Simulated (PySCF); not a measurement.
Bk⁷³⁺: ionisation energy

Bk⁷³⁺ [Ar] 3d6 (5D) → Bk⁷⁴⁺ [Ar] 3d5 (6S), as a difference of total energies. All numbers are calculated (PySCF 2.14, scalar relativity by spin-free X2C-1e, in an uncontracted even-tempered set (17 s from 25 bohr⁻², ratio 2.5; 13 p from 32 bohr⁻², ratio 2.5; 7 d from 32 bohr⁻², ratio 2.5; 4 f from 120 bohr⁻², ratio 2.7; 3 g from 180 bohr⁻², ratio 2.7)). Correlated levels: outer shells: [Ne] frozen; virtual orbitals above 40 to 60 times the deepest correlated orbital energy dropped. The calculations carry no spin-orbit coupling.

```tsv
method	ionisation energy (eV)
UHF	9322.2
LDA	9323.0
PBE	9325.6
PBE0	9325.3
r2SCAN	9326.1
B97-3	9325.0
B2PLYP	9324.9
MP2 (outer shells)	9323.5
SCS-MP2 (outer shells)	9323.7
```

Spin-orbit coupling is strong in these open shells (close to jj coupling). The scalar numbers leave it out and a first-order estimate fails, so it can dominate the gap to the real levels.

Breit and QED terms and the two-electron picture change are absent.

For comparison: 9240 ± 90 eV (theoretical estimate listed by NIST; NIST Atomic Spectra Database, ionization energies).
